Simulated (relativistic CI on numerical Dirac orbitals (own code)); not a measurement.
Line list: Forbidden lines, Ts74+

These numbers are calculated, not measured: Dirac-Coulomb-Breit CI, separate exchange-only KLI orbitals for each configuration, a model potential for QED, unscaled Slater integrals (own radial code, finite nucleus).

Configuration list (outside the closed core [Ar] 3d10): 4s²4p⁶4d⁷, 4s²4p⁶4d⁶4f, 4s²4p⁵4d⁸, 4s²4p⁵4d⁷4f, 4s4p⁶4d⁸, 4s4p⁶4d⁷4f, 4s²4p⁶4d⁶5s, 4s²4p⁶4d⁵4f5s, 4s²4p⁶4d⁶5p, 4s²4p⁵4d⁷5s, 4s²4p⁶4d⁵5s5p, 4s²4p⁶4d⁶5f, 4s²4p⁶4d⁶6s, 4p⁶4d⁸4f, 4s4p⁶4d⁷5s, 4p⁶4d⁹, 4p⁵4d¹⁰, 4p⁵4d⁹4f, 4s²4p⁶4d⁵5s², 4s²4p⁶4d⁴4f5s², 4s²4p⁵4d⁵4f5s², 4s4p⁶4d⁵4f5s², 4p⁶4d⁸5s, 4p⁵4d⁹5s, 4p⁵4d⁸4f5s, 4p⁶4d⁷5s², 4p⁶4d⁶4f5s², 4p⁵4d⁸5s², 4p⁵4d⁷4f5s². Double excitations out of closed p, d and f shells are left out; levels of such configurations are missing from the list, as are those of other unlisted configurations, and high levels can miss mixing partners.

| λ vac (Å) | Lower | Upper | Type | A (s⁻¹) | gf | Branching (%) |
| --- | --- | --- | --- | --- | --- | --- |
| 58.142 | 4s²4p⁶4d⁷ ⁴P5/2 [7] | 4s²4p⁶4d⁷ ²D5/2 [26] | M1 | 2.54e+07 | 7.72e-05 | 28.3 |
| 59.365 | 4s²4p⁶4d⁶4f ⁴I°15/2 [33] | 4s²4p⁶4d⁶4f ⁴I°13/2 [149] | M1 | 1.95e+07 | 1.44e-04 | 45.4 |
| 59.776 | 4s²4p⁶4d⁷ ²D5/2 [3] | 4s²4p⁶4d⁷ ²D3/2 [12] | M1 | 1.88e+07 | 4.04e-05 | 74.0 |
| 60.999 | 4s²4p⁶4d⁷ ²F5/2 [11] | 4s²4p⁶4d⁷ ²D5/2 [26] | M1 | 2.72e+07 | 9.10e-05 | 30.3 |
| 61.025 | 4s²4p⁶4d⁷ ⁴F7/2 [4] | 4s²4p⁶4d⁷ ²G7/2 [17] | M1 | 2.26e+07 | 1.01e-04 | 28.2 |
| 61.106 | 4s²4p⁶4d⁶4f ⁴G°11/2 [35] | 4s²4p⁶4d⁶4f ⁴I°13/2 [149] | M1 | 1.10e+07 | 8.60e-05 | 25.5 |
| 61.797 | 4s²4p⁶4d⁷ ⁴F5/2 [13] | 4s²4p⁶4d⁷ ²D3/2 [55] | M1 | 1.15e+08 | 2.64e-04 | 61.0 |
| 61.899 | 4s²4p⁶4d⁷ ⁴F9/2 [1] | 4s²4p⁶4d⁷ ²H11/2 [9] | M1 | 3.97e+06 | 2.74e-05 | 97.2 |
| 62.455 | 4s²4p⁶4d⁷ ⁴F9/2 [5] | 4s²4p⁶4d⁷ ²G7/2 [17] | M1 | 3.10e+07 | 1.45e-04 | 38.7 |
| 62.894 | 4s²4p⁶4d⁷ ⁴P3/2 [14] | 4s²4p⁶4d⁷ ²D3/2 [55] | M1 | 5.90e+07 | 1.40e-04 | 31.2 |
| 62.988 | 4s²4p⁶4d⁷ ⁴F9/2 [5] | 4s²4p⁶4d⁷ ²H9/2 [15] | M1 | 4.41e+07 | 2.62e-04 | 55.2 |
| 63.728 | 4s²4p⁶4d⁷ ⁴F7/2 [4] | 4s²4p⁶4d⁷ ⁴F5/2 [13] | M1 | 1.22e+08 | 4.46e-04 | 80.6 |
| 63.986 | 4s²4p⁶4d⁷ ⁴F9/2 [1] | 4s²4p⁶4d⁷ ⁴F9/2 [5] | M1 | 4.70e+07 | 2.89e-04 | 99.7 |
| 64.129 | 4s²4p⁶4d⁶4f ⁴K°13/2 [64] | 4s²4p⁶4d⁶4f ⁴L°13/2 [210] | M1 | 4.47e+07 | 3.86e-04 | 7.3 |
| 64.565 | 4s²4p⁶4d⁷ ²P1/2 [8] | 4s²4p⁶4d⁷ ⁴P1/2 [16] | M1 | 7.32e+07 | 9.15e-05 | 74.7 |
| 64.775 | 4s²4p⁶4d⁷ ²D5/2 [3] | 4s²4p⁶4d⁷ ²F5/2 [11] | M1 | 1.80e+07 | 6.81e-05 | 85.7 |
| 64.948 | 4s²4p⁶4d⁶4f ⁴K°15/2 [67] | 4s²4p⁶4d⁶4f ²K°15/2 [209] | M1 | 2.14e+07 | 2.16e-04 | 31.6 |
| 65.063 | 4s²4p⁶4d⁶4f ²L°17/2 [68] | 4s²4p⁶4d⁶4f ²K°15/2 [209] | M1 | 2.70e+07 | 2.75e-04 | 40.0 |
| 65.150 | 4s²4p⁶4d⁷ ²H11/2 [9] | 4s²4p⁶4d⁷ ²H9/2 [15] | M1 | 2.82e+07 | 1.79e-04 | 35.3 |
| 65.219 | 4s²4p⁶4d⁶4f ⁴H°13/2 [31] | 4s²4p⁶4d⁶4f ²K°15/2 [116] | M1 | 1.41e+07 | 1.44e-04 | 47.1 |
| 65.249 | 4s²4p⁶4d⁶4f ⁴I°15/2 [33] | 4s²4p⁶4d⁶4f ⁴H°13/2 [122] | M1 | 3.67e+07 | 3.28e-04 | 5.3 |
| 65.277 | 4s²4p⁶4d⁷ ⁴P3/2 [6] | 4s²4p⁶4d⁷ ⁴P3/2 [14] | M1 | 6.53e+07 | 1.67e-04 | 49.9 |
| 65.465 | 4s²4p⁶4d⁷ ²P3/2 [2] | 4s²4p⁶4d⁷ ²P1/2 [8] | M1 | 5.76e+07 | 7.40e-05 | 99.5 |
| 65.505 | 4s²4p⁶4d⁷ ²D5/2 [3] | 4s²4p⁶4d⁷ ²F7/2 [10] | M1 | 7.28e+06 | 3.75e-05 | 71.8 |
| 65.560 | 4s²4p⁶4d⁷ ⁴F9/2 [1] | 4s²4p⁶4d⁷ ⁴F7/2 [4] | M1 | 7.90e+07 | 4.07e-04 | 89.1 |
| 65.563 | 4s²4p⁶4d⁶4f ²I°13/2 [70] | 4s²4p⁶4d⁶4f ⁴L°13/2 [210] | M1 | 2.64e+07 | 2.38e-04 | 4.3 |
| 65.750 | 4s²4p⁶4d⁷ ²P3/2 [2] | 4s²4p⁶4d⁷ ⁴P5/2 [7] | M1 | 2.38e+07 | 9.26e-05 | 48.5 |
| 65.807 | 4s²4p⁶4d⁶4f ⁴H°13/2 [31] | 4s²4p⁶4d⁶4f ⁴H°11/2 [114] | M1 | 5.64e+07 | 4.40e-04 | 3.3 |
| 65.858 | 4s²4p⁶4d⁷ ⁴P5/2 [7] | 4s²4p⁶4d⁷ ⁴P3/2 [14] | M1 | 6.08e+07 | 1.58e-04 | 46.5 |
| 65.915 | 4s²4p⁶4d⁶4f ⁴H°13/2 [31] | 4s²4p⁶4d⁶4f ⁴H°13/2 [112] | M1 | 2.55e+07 | 2.33e-04 | 3.1 |
| 66.105 | 4s²4p⁶4d⁶4f ⁴I°15/2 [33] | 4s²4p⁶4d⁶4f ⁴K°17/2 [118] | M1 | 1.03e+07 | 1.21e-04 | 86.3 |
| 66.214 | 4s²4p⁶4d⁷ ²D3/2 [12] | 4s²4p⁶4d⁷ ²D5/2 [26] | M1 | 2.16e+07 | 8.53e-05 | 24.1 |
| 66.340 | 4s²4p⁶4d⁷ ²P3/2 [2] | 4s²4p⁶4d⁷ ⁴P3/2 [6] | M1 | 3.96e+07 | 1.04e-04 | 46.7 |
| 66.502 | 4s²4p⁶4d⁷ ⁴P3/2 [6] | 4s²4p⁶4d⁷ ⁴F5/2 [13] | M1 | 1.70e+07 | 6.77e-05 | 11.2 |
| 66.574 | 4s²4p⁶4d⁶4f ⁴I°15/2 [33] | 4s²4p⁶4d⁶4f ²K°15/2 [116] | M1 | 1.40e+07 | 1.48e-04 | 46.6 |
| 66.829 | 4s²4p⁶4d⁷ ²F7/2 [10] | 4s²4p⁶4d⁷ ²G7/2 [17] | M1 | 1.26e+07 | 6.76e-05 | 15.7 |
| 67.374 | 4s²4p⁶4d⁶4f ⁴I°15/2 [33] | 4s²4p⁶4d⁶4f ⁶H°15/2 [111] | M1 | 4.66e+07 | 5.08e-04 | 95.0 |
| 67.439 | 4s²4p⁶4d⁷ ²F7/2 [10] | 4s²4p⁶4d⁷ ²H9/2 [15] | M1 | 6.76e+06 | 4.61e-05 | 8.5 |
| 67.571 | 4s²4p⁶4d⁶4f ²I°13/2 [24] | 4s²4p⁶4d⁶4f ⁴K°15/2 [67] | M1 | 7.39e+06 | 8.10e-05 | 98.3 |
| 67.606 | 4s²4p⁶4d⁷ ²F5/2 [11] | 4s²4p⁶4d⁷ ²G7/2 [17] | M1 | 1.14e+07 | 6.23e-05 | 14.2 |
| 68.341 | 4s²4p⁶4d⁷ ²D5/2 [3] | 4s²4p⁶4d⁷ ⁴P5/2 [7] | M1 | 2.49e+07 | 1.05e-04 | 50.8 |
| 68.979 | 4s²4p⁶4d⁷ ²D5/2 [3] | 4s²4p⁶4d⁷ ⁴P3/2 [6] | M1 | 4.51e+07 | 1.29e-04 | 53.2 |
| 69.310 | 4s²4p⁶4d⁶4f ⁴H°13/2 [31] | 4s²4p⁶4d⁶4f ⁶G°13/2 [106] | M1 | 3.22e+07 | 3.25e-04 | 4.7 |
| 72.240 | 4s²4p⁶4d⁷ ²D5/2 [3] | 4s²4p⁶4d⁷ ⁴F7/2 [4] | M1 | 9.55e+06 | 5.98e-05 | 10.8 |
| 81.384 | 4s²4p⁶4d⁶4f ⁴G°11/2 [40] | 4s²4p⁶4d⁶4f ⁶G°13/2 [106] | M1 | 2.02e+07 | 2.81e-04 | 2.9 |

Terms are leading LS components. Brackets give the number of a level in order of energy, since labels repeat. The list gives strong lines, with weight on those to low levels, among the lowest 400 of 10512 levels, so that lines to higher ones, which can be the strongest, are missing. Levels whose partners in the same complex of configurations lie outside the list can be far off, and so can their lines. Rates are taken at the computed energies, electric ones in the length gauge.

At this charge energies of transitions that change n are usually good to better than 1 %, and those within a shell (Δn = 0) to a few per cent.

LS names give the leading component of a level, which can be under half, so a name can repeat, a term be missing and a line seem to break the LS rules.

Time and hardware: the run behind this took 15 s of wall time on one thread of Intel Xeon Platinum 8259CL (Skylake/Cascade Lake). The host was shared, so the time is rough.
